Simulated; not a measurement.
`[AlH2][CH2][CH2][GeH3]` + `BO` → `BO[CH2][GeH3]` + `[CH3][AlH2]`  (substitution at a C–C bond)

Computed with an electronic-structure code on PBE0-D4/def2-TZVP structures; ΔE is electronic, products minus reactants. CBS: MP2 limit from def2 TZ/QZ plus the TZ coupled-cluster correction, frozen cores. This one scheme is used for every species. DFT in def2-TZVPP. For Ge outer-core shells are correlated without core-valence functions, which leaves a few kJ/mol of doubt a bond. Scalar relativity is left out up to krypton. Each species was taken in one conformer, which may not be the lowest.

| level | ΔE (kJ/mol) | difference from CCSD(T)/CBS |
| --- | --- | --- |
| PBE0-D4 | 39.6 | -2.7 |
| ωB97M-V | 37.2 | -5.1 |
| B2PLYP | 34.3 | -8.0 |
| r2SCAN | 34.4 | -7.9 |
| PBE0 | 37.5 | -4.8 |
| HF/def2-TZVPP | 30.7 | -11.6 |
| SCS-MP2/def2-TZVPP | 41.4 | -0.9 |
| CCSD/def2-TZVPP | 39.4 | -2.9 |
| HF/def2-QZVPP | 30.2 | -12.1 |
| HF/CBS(def2) | 30.2 | -12.1 |
| CCSD(T)/CBS | 42.3 | 0 |

Largest T1 diagnostic among the species: 0.014.

The D4 term adds +3.8 kJ/mol with B3LYP and +2.1 kJ/mol with PBE0; it sums over pairs of atoms, weighted by their polarisabilities, and B3LYP, whose exchange is more repulsive, gets the larger term. In def2-TZVPP, CCSD(T) changes the Hartree–Fock value by +9.2 kJ/mol (the triples alone add +0.5 kJ/mol) and MP2 changes it by +15.7 kJ/mol. From PBE to PBE0 (25 % exact exchange), in def2-TZVPP and without D4, ΔE moves by +3.7 kJ/mol.

B3LYP here is the variant with VWN-RPA as its local correlation; programs differ in this.

CCSD(T)/CBS has its own doubt, a few kJ/mol and more with outer-core shells, so smaller differences from it don't rank the levels.

Wall times of runs on species here (5 to 13 atoms): PBE0-D4/def2-TZVPP single point (4 runs), 0.65 to 4.5 s each on 2 to 4 threads; wB97M-V/def2-TZVPP single point (4 runs), 2.7 to 16 s each on 2 to 4 threads; MP2/def2-QZVPP single point (2 runs), 35 s each on 4 threads; CCSD(T)/def2-QZVPP single point (2 runs), 37 s to 6.2 min each on 2 threads. The processor was Arm Neoverse V1 (where recorded). Some hosts were shared with other jobs. The program was a development build.
